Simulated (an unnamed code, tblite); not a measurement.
InF3 adduct: vertical triplet (eV) at several levels, gas phase, relaxed structures; the unnamed code, xTB through tblite. Core potentials for In in the def2 sets, no spin–orbit coupling. xTB has no spin-polarisation term. The structures are stationary points that may keep the symmetry of their start. Remarks come from the PBE and PBE0 runs and from stability tests at other levels; not every state was tested. HOMO above LUMO (over both spins in singlets and doublets, within one spin in higher multiplets; at PBE or PBE0), or a gap under 0.15 eV within one spin, warns that the state may not be the lowest or that an electron is smeared out.

```
                species    state            geometry  GFN1-xTB  PBE-D4/def2-TZVP  r2SCAN-D4/def2-TZVP  PBE0-D4/def2-TZVP                                                 remarks
    In(H2O)F3 (InOF3H2)  singlet    PBE0-D4/def2-SVP      4.18              5.14                 5.46               5.96  gap within one spin near zero at PBE or PBE0 (triplet)
    In(H2S)F3 (InH2SF3)  singlet     PBE-D4/def2-SVP      3.77              4.68                 5.03               5.46  gap within one spin near zero at PBE or PBE0 (triplet)
    In(NH3)F3 (InNF3H3)  singlet    PBE0-D4/def2-SVP      4.30              5.33                 5.68               6.19  gap within one spin near zero at PBE or PBE0 (triplet)
    In(PH3)F3 (InPH3F3)  singlet  r2SCAN-D4/def2-SVP      3.93              5.08                 5.49               5.96  gap within one spin near zero at PBE or PBE0 (triplet)
In(OEt2)F3 (C4H10F3InO)  singlet     PBE-D4/def2-SVP      3.87              4.82                 5.19               5.79  gap within one spin near zero at PBE or PBE0 (triplet)
 In(IMe)F3 (C5H8F3InN2)  singlet     PBE-D4/def2-SVP      4.49              4.71                 4.60               4.68  gap within one spin near zero at PBE or PBE0 (triplet)
```

Estimate the column for GFN2-xTB.

In(H2O)F3 (InOF3H2) 3.71; In(H2S)F3 (InH2SF3) 3.24; In(NH3)F3 (InNF3H3) 3.99; In(PH3)F3 (InPH3F3) 3.89; In(OEt2)F3 (C4H10F3InO) 3.49; In(IMe)F3 (C5H8F3InN2) 4.37.

Over the 6 species that have every level, the mean is 4.09 at GFN1-xTB, 3.78 at GFN2-xTB, 4.96 at PBE-D4/def2-TZVP, 5.24 at r2SCAN-D4/def2-TZVP, 5.68 at PBE0-D4/def2-TZVP.

Timing: PBE-D4/def2-SVP relaxation in the unnamed code (3 runs), 14 to 54 s each on 2 to 4 threads, plus one NVIDIA H100 GPU for one of the runs. The times give a sense of scale. The hosts and some GPUs were shared with other jobs. The unnamed code was a development build.
